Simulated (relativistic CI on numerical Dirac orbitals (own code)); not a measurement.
## Calculated levels, Th31+

These numbers are calculated, not measured: Dirac-Coulomb-Breit CI, separate exchange-only KLI orbitals for each configuration, QED by a radiative potential, unscaled Slater integrals (own radial code, finite nucleus).

Configuration list (outside the closed core [Ar] 3d10): 4s²4p⁶4d¹⁰4f¹³, 4s²4p⁶4d¹⁰4f¹²5s, 4s²4p⁶4d⁹4f¹⁴, 4s²4p⁶4d¹⁰4f¹¹5s², 4s²4p⁶4d¹⁰4f¹²5p, 4s²4p⁶4d¹⁰4f¹¹5s5p, 4s²4p⁶4d¹⁰4f¹¹5p², 4s²4p⁶4d¹⁰4f¹²5d, 4s²4p⁶4d¹⁰4f¹¹5s5d, 4s²4p⁵4d¹⁰4f¹⁴, 4s²4p⁶4d⁹4f¹²5s², 4s²4p⁶4d¹⁰4f¹²6s, 4s4p⁶4d¹⁰4f¹⁴, 4s²4p⁶4d⁹4f¹³5p, 4s²4p⁶4d⁸4f¹⁴5s, 4s²4p⁶4d¹⁰4f¹²5g. Levels of other configurations are missing.

The lowest level is 4s²4p⁶4d¹⁰4f¹³ ²F°7/2, with 100 % of that term; Hund's rules for 4s²4p⁶4d¹⁰4f¹³ give ²F° with J = 7/2, in agreement.

```
No.     Configuration  Term     J  E (cm⁻¹)    %  Next component (%)  Lifetime (s)         jj configuration (%)
  1    4s²4p⁶4d¹⁰4f¹³   ²F°   7/2         0  100                                                  4f7/2^7 (100)
  2    4s²4p⁶4d¹⁰4f¹³   ²F°   5/2     79916  100                          1.28e-04        4f5/2^5 4f7/2^8 (100)
  3  4s²4p⁶4d¹⁰4f¹²5s    ⁴H  13/2   1168100   96                4 ²I                            4f7/2^6 5s (96)
  4  4s²4p⁶4d¹⁰4f¹²5s    ²H  11/2   1180255   58               38 ⁴H                            4f7/2^6 5s (95)
  5  4s²4p⁶4d¹⁰4f¹²5s    ⁴F   9/2   1182987   64               32 ²G      1.01e-05             4f7/2^6 5s (100)
  6  4s²4p⁶4d¹⁰4f¹²5s    ²G   7/2   1190559   39               36 ²F      3.08e-06              4f7/2^6 5s (99)
  7  4s²4p⁶4d¹⁰4f¹²5s    ²D   5/2   1227034   50               22 ⁴P      1.11e-05              4f7/2^6 5s (94)
  8  4s²4p⁶4d¹⁰4f¹²5s    ²D   3/2   1227302   51               34 ⁴F      2.43e-05              4f7/2^6 5s (90)
  9  4s²4p⁶4d¹⁰4f¹²5s    ⁴H   9/2   1248932   77               17 ²H      1.00e-04      4f5/2^5 4f7/2^7 5s (99)
 10  4s²4p⁶4d¹⁰4f¹²5s    ⁴H  11/2   1250026   61               38 ²H      8.32e-05      4f5/2^5 4f7/2^7 5s (98)
 11  4s²4p⁶4d¹⁰4f¹²5s    ⁴F   7/2   1260593   60               20 ⁴H      1.13e-05      4f5/2^5 4f7/2^7 5s (99)
 12  4s²4p⁶4d¹⁰4f¹²5s    ²G   9/2   1265209   38               33 ²H      1.68e-05     4f5/2^5 4f7/2^7 5s (100)
 13  4s²4p⁶4d¹⁰4f¹²5s    ⁴F   5/2   1269199   61               35 ²F      1.42e-05      4f5/2^5 4f7/2^7 5s (97)
 14  4s²4p⁶4d¹⁰4f¹²5s    ²F   7/2   1271169   58               19 ⁴F      2.45e-06      4f5/2^5 4f7/2^7 5s (97)
 15  4s²4p⁶4d¹⁰4f¹²5s    ⁴P   1/2   1292167   61               27 ²S                            4f7/2^6 5s (88)
 16  4s²4p⁶4d¹⁰4f¹²5s    ⁴P   5/2   1304989   55               35 ²F      2.48e-05      4f5/2^5 4f7/2^7 5s (91)
 17  4s²4p⁶4d¹⁰4f¹²5s    ⁴F   3/2   1307126   41               31 ²P      1.69e-05      4f5/2^5 4f7/2^7 5s (79)
 18  4s²4p⁶4d¹⁰4f¹²5s    ²I  13/2   1320103   96                4 ⁴H      2.45e-04      4f5/2^5 4f7/2^7 5s (96)
 19  4s²4p⁶4d¹⁰4f¹²5s    ²I  11/2   1320559   95                4 ²H                    4f5/2^5 4f7/2^7 5s (97)
 20  4s²4p⁶4d¹⁰4f¹²5s    ⁴P   3/2   1330392   68               28 ²P      5.58e-05      4f5/2^5 4f7/2^7 5s (96)
 21  4s²4p⁶4d¹⁰4f¹²5s    ⁴H   7/2   1333930   59               34 ²G      3.80e-06      4f5/2^4 4f7/2^8 5s (97)
 22  4s²4p⁶4d¹⁰4f¹²5s    ²P   1/2   1340276   76               22 ⁴P                    4f5/2^5 4f7/2^7 5s (97)
 23  4s²4p⁶4d¹⁰4f¹²5s    ²H   9/2   1341348   48               27 ²G      1.79e-05      4f5/2^4 4f7/2^8 5s (99)
 24  4s²4p⁶4d¹⁰4f¹²5s    ²D   5/2   1378463   48               21 ²F      4.12e-06      4f5/2^4 4f7/2^8 5s (93)
 25  4s²4p⁶4d¹⁰4f¹²5s    ²D   3/2   1379723   47               29 ²P      7.57e-06      4f5/2^4 4f7/2^8 5s (85)
 26  4s²4p⁶4d¹⁰4f¹²5s    ²S   1/2   1473186   71               17 ⁴P                    4f5/2^4 4f7/2^8 5s (91)
 27  4s²4p⁶4d¹⁰4f¹²5p   ⁴G°  11/2   1699064   60              20 ²H°      2.55e-11           4f7/2^6 5p1/2 (97)
 28  4s²4p⁶4d¹⁰4f¹²5p   ²I°  13/2   1705394   44              28 ⁴I°      2.61e-11           4f7/2^6 5p1/2 (96)
 29  4s²4p⁶4d¹⁰4f¹²5p   ²F°   7/2   1713734   32              32 ⁴D°      2.55e-11          4f7/2^6 5p1/2 (100)
 30  4s²4p⁶4d¹⁰4f¹²5p   ²G°   9/2   1717974   35              27 ²H°      2.58e-11          4f7/2^6 5p1/2 (100)
 31  4s²4p⁶4d¹⁰4f¹²5p   ²D°   3/2   1756922   41              27 ²P°      2.55e-11           4f7/2^6 5p1/2 (93)
 32  4s²4p⁶4d¹⁰4f¹²5p   ²F°   5/2   1758955   46              22 ⁴G°      2.55e-11           4f7/2^6 5p1/2 (93)
 33  4s²4p⁶4d¹⁰4f¹²5p   ⁴I°  11/2   1778433   53              20 ²I°      2.61e-11  4f5/2^5 4f7/2^7 5p1/2 (100)
 34  4s²4p⁶4d¹⁰4f¹²5p   ⁴G°   9/2   1780357   33              31 ⁴H°      2.52e-11  4f5/2^5 4f7/2^7 5p1/2 (100)
 35  4s²4p⁶4d¹⁰4f¹²5p   ⁴G°   7/2   1791549   31              25 ²G°      2.57e-11   4f5/2^5 4f7/2^7 5p1/2 (99)
 36  4s²4p⁶4d¹⁰4f¹²5p   ²H°   9/2   1796317   33              26 ²G°      2.54e-11   4f5/2^5 4f7/2^7 5p1/2 (99)
 37  4s²4p⁶4d¹⁰4f¹²5p   ⁴F°   5/2   1798064   40              28 ⁴D°      2.52e-11   4f5/2^5 4f7/2^7 5p1/2 (99)
 38  4s²4p⁶4d¹⁰4f¹²5p   ²F°   7/2   1804161   30              29 ⁴G°      2.48e-11   4f5/2^5 4f7/2^7 5p1/2 (99)
 39  4s²4p⁶4d¹⁰4f¹²5p   ²P°   1/2   1826490   44              40 ⁴D°      2.51e-11           4f7/2^6 5p1/2 (91)
 40  4s²4p⁶4d¹⁰4f¹²5p   ⁴P°   3/2   1835433   28              21 ⁴D°      2.52e-11   4f5/2^5 4f7/2^7 5p1/2 (87)
 41  4s²4p⁶4d¹⁰4f¹²5p   ⁴G°   5/2   1839995   28              26 ²D°      2.51e-11   4f5/2^5 4f7/2^7 5p1/2 (84)
 42  4s²4p⁶4d¹⁰4f¹²5p   ²K°  13/2   1848133   72              26 ²I°      2.63e-11   4f5/2^5 4f7/2^7 5p1/2 (96)
 43  4s²4p⁶4d¹⁰4f¹²5p   ²H°  11/2   1853253   64              33 ²I°      2.46e-11   4f5/2^5 4f7/2^7 5p1/2 (97)
 44  4s²4p⁶4d¹⁰4f¹²5p   ⁴P°   1/2   1859012   54              27 ⁴D°      2.55e-11  4f5/2^5 4f7/2^7 5p1/2 (100)
 45  4s²4p⁶4d¹⁰4f¹²5p   ⁴I°   9/2   1863605   47              37 ²H°      2.62e-11   4f5/2^4 4f7/2^8 5p1/2 (98)
```

Energies count from the lowest computed level; ° marks odd parity; lifetimes are radiative, by E1, M1, E2, M2 decay to levels of this space only; some are left blank where a channel outside the calculation adds to the decay or the decay crosses a small, uncertain gap. Filled j subshells are mostly left out of the jj labels.

The mean weight of the leading LS term, summed over parents, in these 45 levels is 55 %, and that of the leading jj configuration (from the same eigenvectors) 96 %, so jj coupling describes them better and the LS labels are nominal.

At this charge energies of transitions that change n are usually good to better than 1 %, and those within a shell (Δn = 0) to a few per cent.

LS names give the leading component of a level, which can be under half, so a name can repeat, a term be missing and a line seem to break the LS rules.

The calculation behind this needed 1.9 s of wall time on one thread (processor not recorded).
